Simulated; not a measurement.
trans-Mn(MeOH)2(malonaldehydate)2 (C8H14MnO6). Charge 0, multiplicity 6. Geometry r2SCAN-D4/def2-SVP.

Cartesian coordinates in Å:
```
Mn -0.021 0.174 0.168
O 2.123 0.722 -0.208
C 2.439 1.650 -1.242
H 2.603 -0.108 -0.346
H 3.486 1.988 -1.162
H 1.767 2.507 -1.103
H 2.259 1.222 -2.243
O -2.059 -0.772 0.129
C -2.326 -1.923 0.926
H -2.294 -0.943 -0.794
H -3.411 -2.095 1.018
H -1.903 -1.716 1.917
H -1.839 -2.824 0.516
O -0.368 2.243 0.238
C -0.595 2.932 1.271
C -0.670 2.481 2.602
C -0.492 1.143 2.996
O -0.241 0.151 2.256
H -0.757 4.023 1.114
H -0.880 3.219 3.380
H -0.582 0.938 4.087
O 0.884 -1.777 0.037
C 0.957 -2.521 -0.978
C 0.535 -2.228 -2.289
C -0.062 -1.014 -2.684
O -0.335 -0.021 -1.956
H 1.416 -3.527 -0.829
H 0.689 -2.992 -3.057
H -0.323 -0.930 -3.764
```

Single mean-field runs in def2-TZVP are fitted with def2-universal-jkfit. At HF/STO-3G the charge 0 sextet is spin-contaminated (final ⟨S²⟩ up to 9.07, 8.75 for a pure state). At PBE-D4/def2-TZVP a quartet of charge 0 lies 0.13 eV below the sextet, each at its own geometry.

Problem. Estimate the α-spin orbital energies around the gap (eV) with HF/STO-3G, PBE-D4/def2-SVP, PBE-D4/def2-TZVP, BLYP-D4/def2-TZVP, PBE0-D4/def2-SVP.

Solution. 
| orbital | HF/STO-3G | PBE-D4/def2-SVP | PBE-D4/def2-TZVP | BLYP-D4/def2-TZVP | PBE0-D4/def2-SVP |
| --- | --- | --- | --- | --- | --- |
| HOMO−13 | -12.31 | -8.59 | -8.74 | -8.60 | -10.18 |
| HOMO−12 | -12.16 | -7.27 | -7.48 | -7.37 | -9.16 |
| HOMO−11 | -11.97 | -7.14 | -7.34 | -7.24 | -8.99 |
| HOMO−10 | -11.92 | -7.04 | -7.27 | -7.12 | -8.98 |
| HOMO−9 | -11.78 | -6.40 | -6.62 | -6.50 | -8.41 |
| HOMO−8 | -11.23 | -6.30 | -6.51 | -6.37 | -8.18 |
| HOMO−7 | -10.88 | -5.76 | -5.97 | -5.80 | -7.85 |
| HOMO−6 | -10.24 | -5.44 | -5.66 | -5.52 | -7.83 |
| HOMO−5 | -9.52 | -5.43 | -5.64 | -5.38 | -7.54 |
| HOMO−4 | -7.00 | -5.33 | -5.52 | -5.36 | -7.01 |
| HOMO−3 | -6.95 | -5.11 | -5.31 | -5.05 | -6.47 |
| HOMO−2 | -5.42 | -4.64 | -4.84 | -4.63 | -6.31 |
| HOMO−1 | -5.06 | -4.02 | -4.23 | -4.02 | -6.05 |
| HOMO | -1.79 | -3.28 | -3.46 | -3.28 | -5.41 |
| LUMO | 5.27 | -1.96 | -2.19 | -2.04 | -1.06 |
| LUMO+1 | 5.81 | -1.65 | -1.88 | -1.74 | -0.72 |
| LUMO+2 | 8.86 | 0.08 | -0.30 | -0.26 | 0.97 |
| LUMO+3 | 9.78 | 0.79 | 0.22 | 0.24 | 1.87 |
| LUMO+4 | 11.37 | 1.34 | 0.91 | 0.90 | 2.31 |
| LUMO+5 | 12.38 | 1.39 | 0.96 | 0.99 | 2.41 |
| β HOMO | -4.94 | -5.16 | -5.35 | -5.20 | -6.19 |
| β LUMO | 5.25 | -2.20 | -2.47 | -2.37 | -1.17 |

Cost: 5 timed runs behind this (inputs of 29 atoms) took 1.6 to 4.2 s of wall time each (median 3.7 s), on one NVIDIA H100 GPU, with 2 threads of AMD EPYC 7R13. Among them: BLYP-D4/def2-TZVP single point, 3.5 s; PBE0-D4/def2-SVP single point, 3.7 s; PBE-D4/def2-SVP single point, 4 s; PBE-D4/def2-TZVP single point, 4.2 s. Launch command: `dft run in.yaml --threads 2 --pin off --events-out ev --progress --plain --max-ram 31744MiB --backend cuda --devices 0, --max-vram 18GiB`. This isn't a like-for-like benchmark. The hosts and some GPUs were shared, and the program was a development build.
